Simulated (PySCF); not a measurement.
PySCF job for C3H6N2Si, SMILES N#CC/C=N/[SiH3], PBE/def2-TZVP. Coordinates come from a TPSSh-D3(BJ)/def2-SVP optimisation. The structure was generated by enumeration; whether it is a known compound was not checked. The values are those of a single conformer.

```python
import numpy as np
from pyscf import gto, scf, dft, lo
from pyscf.data import radii
from pyscf.prop.polarizability import rks as pol

mol = gto.M(
    atom='''
    N    -3.33835462    0.90665363   -0.68621399
    C    -2.51540943    0.41146942   -0.03172649
    C    -1.45097683   -0.20971038    0.75685670
    C    -0.14659778   -0.33921696   -0.01997950
    N     0.96273165   -0.05824333    0.51991483
    Si    2.54503739   -0.20298161   -0.24510535
    H    -1.26202393    0.36641818    1.67474239
    H    -1.78572452   -1.22020201    1.05478883
    H    -0.26372615   -0.71083799   -1.06109977
    H     3.17650630    1.14002441   -0.22430013
    H     2.46231399   -0.70175733   -1.65186923
    H     3.34939569   -1.14602714    0.57240279
    ''',
    basis='def2-TZVP',
    charge=0,
    spin=0,
    max_memory=1600,
    verbose=4,
)
mf = dft.RKS(mol, xc='pbe').density_fit(auxbasis='def2-universal-jkfit')
mf.grids.level = 3
mf.conv_tol = 1e-10
mf.max_cycle = 100
mf.kernel()
mf.analyze()

# [left out here: the lines that compute and print the populations, bond orders, multipoles, ESP charges and polarizability]
```

It prints:

```
[...]
MO #185 energy= 3.67297398334243   occ= 0
MO #186 energy= 3.7137813697886    occ= 0
MO #187 energy= 3.76694496672412   occ= 0
MO #188 energy= 3.85987897861719   occ= 0
MO #189 energy= 3.868704950674     occ= 0
MO #190 energy= 3.87419393713931   occ= 0
MO #191 energy= 3.92864419504281   occ= 0
MO #192 energy= 3.97890723550147   occ= 0
MO #193 energy= 4.06171499758221   occ= 0
MO #194 energy= 4.11471264870687   occ= 0
MO #195 energy= 4.21298015889577   occ= 0
MO #196 energy= 4.26076300405212   occ= 0
MO #197 energy= 4.35930920501848   occ= 0
MO #198 energy= 4.42242072224254   occ= 0
MO #199 energy= 4.43758662855313   occ= 0
MO #200 energy= 4.44577676001717   occ= 0
MO #201 energy= 4.53798298359301   occ= 0
MO #202 energy= 4.58707985009401   occ= 0
MO #203 energy= 4.60179473989651   occ= 0
MO #204 energy= 4.61570754496054   occ= 0
MO #205 energy= 4.69494564737431   occ= 0
MO #206 energy= 4.7571191338411    occ= 0
MO #207 energy= 4.81585343799433   occ= 0
MO #208 energy= 4.87890163034166   occ= 0
MO #209 energy= 5.04325460229051   occ= 0
MO #210 energy= 5.05576164227243   occ= 0
MO #211 energy= 5.16052896901077   occ= 0
MO #212 energy= 5.19824215159881   occ= 0
MO #213 energy= 5.29345994414421   occ= 0
MO #214 energy= 5.35992218368199   occ= 0
MO #215 energy= 5.40243989868619   occ= 0
MO #216 energy= 5.48534518497538   occ= 0
MO #217 energy= 5.59021791423485   occ= 0
MO #218 energy= 5.63281067149939   occ= 0
MO #219 energy= 5.90288456591091   occ= 0
MO #220 energy= 6.02268273533198   occ= 0
MO #221 energy= 6.07917178813313   occ= 0
MO #222 energy= 6.44183146736486   occ= 0
MO #223 energy= 10.9101435547003   occ= 0
MO #224 energy= 22.1693358003688   occ= 0
MO #225 energy= 22.3273291515238   occ= 0
MO #226 energy= 23.0216248863586   occ= 0
MO #227 energy= 31.7530265251992   occ= 0
MO #228 energy= 31.8083204238238   occ= 0
 ** Mulliken pop on meta-lowdin orthogonal AOs  **
 ** Mulliken pop  **
pop of  0 N 1s            1.99989
pop of  0 N 2s            1.57774
pop of  0 N 3s            0.01635
pop of  0 N 4s            0.00041
pop of  0 N 5s            0.00010
pop of  0 N 2px           1.26515
pop of  0 N 2py           1.14600
pop of  0 N 2pz           1.18326
pop of  0 N 3px           0.00136
pop of  0 N 3py           0.00079
pop of  0 N 3pz           0.00101
pop of  0 N 4px           0.00085
pop of  0 N 4py           0.00037
pop of  0 N 4pz           0.00054
pop of  0 N 3dxy          0.00349
pop of  0 N 3dyz          0.00234
pop of  0 N 3dz^2         0.00156
pop of  0 N 3dxz          0.00511
pop of  0 N 3dx2-y2       0.00221
pop of  0 N 4dxy          0.00012
pop of  0 N 4dyz          0.00008
pop of  0 N 4dz^2         0.00001
pop of  0 N 4dxz          0.00020
pop of  0 N 4dx2-y2       0.00004
pop of  0 N 4f-3          0.00022
pop of  0 N 4f-2          0.00045
pop of  0 N 4f-1          0.00004
pop of  0 N 4f+0          0.00017
pop of  0 N 4f+1          0.00011
pop of  0 N 4f+2          0.00016
pop of  0 N 4f+3          0.00004
pop of  1 C 1s            1.99985
pop of  1 C 2s            0.94981
pop of  1 C 3s            0.01052
pop of  1 C 4s            0.00073
pop of  1 C 5s            0.00018
pop of  1 C 2px           0.97931
pop of  1 C 2py           0.96119
pop of  1 C 2pz           0.97120
pop of  1 C 3px           0.00861
pop of  1 C 3py           0.00430
pop of  1 C 3pz           0.00651
pop of  1 C 4px           0.00049
pop of  1 C 4py           0.00033
pop of  1 C 4pz           0.00047
pop of  1 C 3dxy          0.00100
pop of  1 C 3dyz          0.00082
pop of  1 C 3dz^2         0.00081
pop of  1 C 3dxz          0.00136
pop of  1 C 3dx2-y2       0.00091
pop of  1 C 4dxy          0.00021
pop of  1 C 4dyz          0.00014
pop of  1 C 4dz^2         0.00028
pop of  1 C 4dxz          0.00019
pop of  1 C 4dx2-y2       0.00028
pop of  1 C 4f-3          0.00092
pop of  1 C 4f-2          0.00168
pop of  1 C 4f-1          0.00025
pop of  1 C 4f+0          0.00068
pop of  1 C 4f+1          0.00068
pop of  1 C 4f+2          0.00079
pop of  1 C 4f+3          0.00038
pop of  2 C 1s            1.99985
pop of  2 C 2s            1.00827
pop of  2 C 3s            0.00305
pop of  2 C 4s            0.00250
pop of  2 C 5s            0.00022
pop of  2 C 2px           1.00955
pop of  2 C 2py           1.11715
pop of  2 C 2pz           1.08678
pop of  2 C 3px           0.00431
pop of  2 C 3py           0.00299
pop of  2 C 3pz           0.00335
pop of  2 C 4px           0.00149
pop of  2 C 4py           0.00073
pop of  2 C 4pz           0.00087
pop of  2 C 3dxy          0.00094
pop of  2 C 3dyz          0.00096
pop of  2 C 3dz^2         0.00061
pop of  2 C 3dxz          0.00151
pop of  2 C 3dx2-y2       0.00089
pop of  2 C 4dxy          0.00011
pop of  2 C 4dyz          0.00021
pop of  2 C 4dz^2         0.00027
pop of  2 C 4dxz          0.00017
pop of  2 C 4dx2-y2       0.00032
pop of  2 C 4f-3          0.00014
pop of  2 C 4f-2          0.00042
pop of  2 C 4f-1          0.00052
pop of  2 C 4f+0          0.00017
pop of  2 C 4f+1          0.00011
pop of  2 C 4f+2          0.00084
pop of  2 C 4f+3          0.00025
pop of  3 C 1s            1.99986
pop of  3 C 2s            0.99894
pop of  3 C 3s            0.00486
pop of  3 C 4s            0.00122
pop of  3 C 5s            0.00020
pop of  3 C 2px           0.95024
pop of  3 C 2py           0.89108
pop of  3 C 2pz           1.04846
pop of  3 C 3px           0.00488
pop of  3 C 3py           0.00296
pop of  3 C 3pz           0.00599
pop of  3 C 4px           0.00148
pop of  3 C 4py           0.00047
pop of  3 C 4pz           0.00056
pop of  3 C 3dxy          0.00157
pop of  3 C 3dyz          0.00069
pop of  3 C 3dz^2         0.00120
pop of  3 C 3dxz          0.00255
pop of  3 C 3dx2-y2       0.00217
pop of  3 C 4dxy          0.00012
pop of  3 C 4dyz          0.00015
pop of  3 C 4dz^2         0.00033
pop of  3 C 4dxz          0.00027
pop of  3 C 4dx2-y2       0.00012
pop of  3 C 4f-3          0.00036
pop of  3 C 4f-2          0.00013
pop of  3 C 4f-1          0.00040
pop of  3 C 4f+0          0.00044
pop of  3 C 4f+1          0.00013
pop of  3 C 4f+2          0.00056
pop of  3 C 4f+3          0.00049
pop of  4 N 1s            1.99989
pop of  4 N 2s            1.41642
pop of  4 N 3s            0.00688
pop of  4 N 4s            0.00153
pop of  4 N 5s            0.00013
pop of  4 N 2px           1.23760
pop of  4 N 2py           1.17465
pop of  4 N 2pz           1.56515
pop of  4 N 3px           0.00291
pop of  4 N 3py           0.00284
pop of  4 N 3pz           0.01100
pop of  4 N 4px           0.00076
pop of  4 N 4py           0.00026
pop of  4 N 4pz           0.00071
pop of  4 N 3dxy          0.00064
pop of  4 N 3dyz          0.00212
pop of  4 N 3dz^2         0.00199
pop of  4 N 3dxz          0.00336
pop of  4 N 3dx2-y2       0.00230
pop of  4 N 4dxy          0.00016
pop of  4 N 4dyz          0.00014
pop of  4 N 4dz^2         0.00009
pop of  4 N 4dxz          0.00044
pop of  4 N 4dx2-y2       0.00037
pop of  4 N 4f-3          0.00031
pop of  4 N 4f-2          0.00004
pop of  4 N 4f-1          0.00001
pop of  4 N 4f+0          0.00025
pop of  4 N 4f+1          0.00013
pop of  4 N 4f+2          0.00053
pop of  4 N 4f+3          0.00039
pop of  5 Si 1s           1.99998
pop of  5 Si 2s           1.99955
pop of  5 Si 3s           1.07290
pop of  5 Si 4s           0.00551
pop of  5 Si 5s           0.00029
pop of  5 Si 2px          1.99978
pop of  5 Si 2py          1.99979
pop of  5 Si 2pz          1.99978
pop of  5 Si 3px          0.62328
pop of  5 Si 3py          0.85991
pop of  5 Si 3pz          0.80703
pop of  5 Si 4px          0.01023
pop of  5 Si 4py          0.01012
pop of  5 Si 4pz          0.01122
pop of  5 Si 5px          0.00104
pop of  5 Si 5py          0.00043
pop of  5 Si 5pz          0.00070
pop of  5 Si 6px          0.00013
pop of  5 Si 6py          0.00007
pop of  5 Si 6pz          0.00009
pop of  5 Si 3dxy         0.00918
pop of  5 Si 3dyz         0.00469
pop of  5 Si 3dz^2        0.00857
pop of  5 Si 3dxz         0.00755
pop of  5 Si 3dx2-y2      0.00592
pop of  5 Si 4dxy         0.00154
pop of  5 Si 4dyz         0.00102
pop of  5 Si 4dz^2        0.00196
pop of  5 Si 4dxz         0.00142
pop of  5 Si 4dx2-y2      0.00108
pop of  5 Si 4f-3         0.00018
pop of  5 Si 4f-2         0.00025
pop of  5 Si 4f-1         0.00057
pop of  5 Si 4f+0         0.00060
pop of  5 Si 4f+1         0.00023
pop of  5 Si 4f+2         0.00016
pop of  5 Si 4f+3         0.00067
pop of  6 H 1s            0.82098
pop of  6 H 2s            0.00684
pop of  6 H 3s            0.00321
pop of  6 H 2px           0.00015
pop of  6 H 2py           0.00018
pop of  6 H 2pz           0.00044
pop of  7 H 1s            0.82229
pop of  7 H 2s            0.00524
pop of  7 H 3s            0.00292
pop of  7 H 2px           0.00020
pop of  7 H 2py           0.00054
pop of  7 H 2pz           0.00013
pop of  8 H 1s            0.90033
pop of  8 H 2s            0.00584
pop of  8 H 3s            0.00331
pop of  8 H 2px           0.00025
pop of  8 H 2py           0.00014
pop of  8 H 2pz           0.00085
pop of  9 H 1s            1.06727
pop of  9 H 2s            0.00377
pop of  9 H 3s            0.00064
pop of  9 H 2px           0.00063
pop of  9 H 2py           0.00322
pop of  9 H 2pz           0.00004
pop of  10 H 1s           1.09501
pop of  10 H 2s           0.00404
pop of  10 H 3s           0.00132
pop of  10 H 2px          0.00021
pop of  10 H 2py          0.00042
pop of  10 H 2pz          0.00326
pop of  11 H 1s           1.06931
pop of  11 H 2s           0.00367
pop of  11 H 3s           0.00065
pop of  11 H 2px          0.00103
pop of  11 H 2py          0.00154
pop of  11 H 2pz          0.00129
 [note: PySCF takes these on meta-Lowdin orbitals]
 ** Mulliken atomic charges  **
charge of    0N =     -0.21018
charge of    1C =      0.09512
charge of    2C =     -0.24952
charge of    3C =      0.07714
charge of    4N =     -0.43401
charge of    5Si =      0.55261
charge of    6H =      0.16819
charge of    7H =      0.16869
charge of    8H =      0.08928
charge of    9H =     -0.07557
charge of   10H =     -0.10427
charge of   11H =     -0.07749
Dipole moment(X, Y, Z, Debye):  2.13619, -2.04304,  1.12096
Mulliken charges [ 0.0494 -0.3019  0.0118 -0.0868 -0.2128  0.2351  0.1405  0.1482  0.0915
 -0.0156 -0.0406 -0.0187] spin [0. 0. 0. 0. 0. 0. 0. 0. 0. 0. 0. 0.]
lowdin charges [ 0.0695 -0.2072 -0.2269 -0.2236  0.0043  0.2073  0.1735  0.1797  0.1267
 -0.0304 -0.0413 -0.0315] spin [0. 0. 0. 0. 0. 0. 0. 0. 0. 0. 0. 0.]
meta_lowdin charges [-0.2102  0.0951 -0.2495  0.0771 -0.434   0.5526  0.1682  0.1687  0.0893
 -0.0756 -0.1043 -0.0775] spin [0. 0. 0. 0. 0. 0. 0. 0. 0. 0. 0. 0.]
IAO charges [-0.2328  0.1306 -0.3285  0.0675 -0.5044  0.7011  0.2019  0.1995  0.1134
 -0.1055 -0.1353 -0.1075] spin [0. 0. 0. 0. 0. 0. 0. 0. 0. 0. 0. 0.]
bond order N1-C2: Mayer 3.113, Wiberg (Lowdin) 3.324
bond order N1-C3: Mayer 0.018, Wiberg (Lowdin) 0.240
bond order C2-C3: Mayer 0.983, Wiberg (Lowdin) 1.307
bond order C2-C4: Mayer 0.024, Wiberg (Lowdin) 0.178
bond order C3-C4: Mayer 0.928, Wiberg (Lowdin) 1.191
bond order C3-N5: Mayer -0.066, Wiberg (Lowdin) 0.203
bond order C4-N5: Mayer 2.010, Wiberg (Lowdin) 2.335
bond order C4-Si6: Mayer 0.092, Wiberg (Lowdin) 0.320
bond order N5-Si6: Mayer 1.078, Wiberg (Lowdin) 1.332
bond order C3-H7: Mayer 0.907, Wiberg (Lowdin) 0.805
bond order C3-H8: Mayer 0.908, Wiberg (Lowdin) 0.792
bond order C4-H9: Mayer 0.937, Wiberg (Lowdin) 0.842
bond order Si6-H10: Mayer 0.941, Wiberg (Lowdin) 0.957
bond order Si6-H11: Mayer 0.917, Wiberg (Lowdin) 0.952
bond order Si6-H12: Mayer 0.940, Wiberg (Lowdin) 0.957
dipole / D [ 2.1362 -2.043   1.121 ] traceless quadrupole (Buckingham) / D A [[-10.6505   8.4035 -10.2899]
 [  8.4035   5.4934   1.4222]
 [-10.2899   1.4222   5.1571]]
ESP charges [-0.4634  0.4398 -0.5829  0.5207 -0.4998  0.2716  0.2219  0.2093 -0.0022
 -0.0194 -0.0689 -0.0269]
Isotropic polarizability 77.4138900266
Polarizability anisotropy 45.9161158476
 [note: both in bohr^3; this anisotropy uses only the diagonal elements in the input frame and omits the off-diagonal ones (xy -5.51, xz 5.08, yz -1.63), so it is below the rotationally invariant value]
```

The run converged.
